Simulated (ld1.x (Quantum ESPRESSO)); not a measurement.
Building the RRKJ potential for radon (Rn) (LDA (PZ), scalar-relativistic).

The input file (ld1.x (Quantum ESPRESSO) 7.5):

```
&input
   title='Rn', zed=86., rel=1, dft='PZ', iswitch=3,
   config='[Xe] 4f14 5d10 6s2 6p6',
   nld=3, rlderiv=1.70, eminld=-17.0, emaxld=5.0, deld=0.04
 /
 &inputp
   pseudotype=2, tm=.false., lloc=2,
   nlcc=.false.,
   file_pseudopw='Rn.UPF', file_wfcaegen='ae.wfc', file_wfcncgen='nc.wfc', file_beta='beta', file_chi='chi'
 /
3
5S  1  0   2.00   0.00  1.00  1.00  0.0
5P  2  1   6.00   0.00  0.85  0.85  0.0
5D  3  2  10.00   0.00  1.55  1.55  0.0
 &test
   configts(1)='5s2 5p6 5d10 6s2 6p6'
 /
```

Command:

```bash
ld1.x < Rn.in > Rn.out
```

Resulting log (shortened: banner, matrices, multipoles, cross overlaps and the repeated all-electron block are left out):

```
[... start of the log left out ...]
     Exc  =    -814.830439 Ry,    -407.415220 Ha,  -11086.332906 eV

     normalization and overlap integrals

     s(1S/1S) =  1.000000  <r> =   0.0150  <r2> =    0.0003  r(max) =   0.0092
     s(2S/2S) =  1.000000  <r> =   0.0633  <r2> =    0.0048  r(max) =   0.0534
     s(2P/2P) =  1.000000  <r> =   0.0580  <r2> =    0.0041  r(max) =   0.0449
     s(3S/3S) =  1.000000  <r> =   0.1632  <r2> =    0.0305  r(max) =   0.1508
     s(3P/3P) =  1.000000  <r> =   0.1660  <r2> =    0.0320  r(max) =   0.1527
     s(4S/4S) =  1.000000  <r> =   0.3568  <r2> =    0.1436  r(max) =   0.3356
     s(4P/4P) =  1.000000  <r> =   0.3819  <r2> =    0.1657  r(max) =   0.3572
     s(3D/3D) =  1.000000  <r> =   0.1506  <r2> =    0.0265  r(max) =   0.1235
     s(5S/5S) =  1.000000  <r> =   0.7680  <r2> =    0.6600  r(max) =   0.7194
     s(5P/5P) =  1.000000  <r> =   0.8704  <r2> =    0.8521  r(max) =   0.8051
     s(4D/4D) =  1.000000  <r> =   0.3990  <r2> =    0.1834  r(max) =   0.3617
     s(4F/4F) =  1.000000  <r> =   0.4072  <r2> =    0.1963  r(max) =   0.3192
     s(5D/5D) =  1.000000  <r> =   1.0773  <r2> =    1.3296  r(max) =   0.9353
     s(6S/6S) =  1.000000  <r> =   1.8578  <r2> =    3.8869  r(max) =   1.6416
     s(6P/6P) =  1.000000  <r> =   2.4763  <r2> =    7.0373  r(max) =   2.0558

     ------------------------ End of All-electron run ------------------------

     --------------------- Generating NC pseudopotential ---------------------

      Generating local pot.: lloc=2, matching radius rcloc =   1.5500

      Wfc   5S  rcut= 0.996  Estimated cut-off energy=      133.07 Ry
     l=   0 Node at 0.28526198
      This function has    1 nodes for 0 < r <    0.996

 %%%%%%%%%%%%%%%%%%%%%%%%%%%%%%%%%%%%%%%%%%%%%%%%%%%%%%%%%%%%%%%%%%%%%%%%%%%%%%
     Error in routine compute_phi (1):
     phi has nodes before r_c
 %%%%%%%%%%%%%%%%%%%%%%%%%%%%%%%%%%%%%%%%%%%%%%%%%%%%%%%%%%%%%%%%%%%%%%%%%%%%%%

     stopping ...
```

The run stopped because the RRKJ expansion in Bessel functions gave a pseudo-wave with a node inside its radius.

The run took about 0.14 s on one core of a shared server CPU.
